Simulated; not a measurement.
`[F][Al]([SiH3])[Cl]` and `[CH3][Al]([SiH3])[Cl]` differ in one atom or group.

PBE0-D4/def2-TZVP geometries, multiplicity 1.

```json
{"property": "HOMO–LUMO gap (ωB97M-V/def2-TZVPP) / eV", "`[F][Al]([SiH3])[Cl]`": "10.52"}
{"property": "LUMO energy (ωB97M-V/def2-TZVPP) / eV", "`[F][Al]([SiH3])[Cl]`": "0.04"}
{"property": "size of the dipole moment (ωB97M-V/def2-TZVPP) / D", "`[F][Al]([SiH3])[Cl]`": "1.61"}
{"property": "LUMO energy (PBE0/def2-TZVPP) / eV", "`[F][Al]([SiH3])[Cl]`": "-1.68"}
{"property": "HOMO energy (PBE/def2-TZVPP) / eV", "`[F][Al]([SiH3])[Cl]`": "-7.33"}
{"property": "LUMO energy (PBE/def2-TZVPP) / eV", "`[F][Al]([SiH3])[Cl]`": "-2.42"}
```

What does the change do to each property? (An estimate is asked.)

The calculation gave: 
```csv
property,`[CH3][Al]([SiH3])[Cl]`,shift
HOMO–LUMO gap (ωB97M-V/def2-TZVPP) / eV,9.64,-0.88
LUMO energy (ωB97M-V/def2-TZVPP) / eV,0.08,0.04
size of the dipole moment (ωB97M-V/def2-TZVPP) / D,1.68,0.07
LUMO energy (PBE0/def2-TZVPP) / eV,-1.59,0.09
HOMO energy (PBE/def2-TZVPP) / eV,-6.43,0.90
LUMO energy (PBE/def2-TZVPP) / eV,-2.34,0.08
```

With PBE0 the HOMO rises by 0.93 eV and the LUMO rises by 0.09 eV, so the gap narrows by about 0.84 eV. PBE moves the HOMO by 0.90 eV and ωB97M-V by 0.92 eV. Dipoles are sizes alone; their direction can turn.

Positive LUMOs are unbound, so they and the gaps depend on the basis.

Wall times of runs on species here (7 to 10 atoms): PBE0-D4/def2-TZVPP single point (2 runs), 1.9 to 4.5 s each; B97M-V/def2-TZVPP single point (2 runs), 4.4 to 4.8 s each; wB97M-V/def2-TZVPP single point (2 runs), 6.5 to 10 s each; PBE0-D4/def2-TZVP relaxation (2 runs), 13 to 19 s each; PBE0-D4/def2-TZVP vibrational analysis (2 runs), 62 to 76 s each. They ran on 2 threads (processor not recorded). The program was a development build.
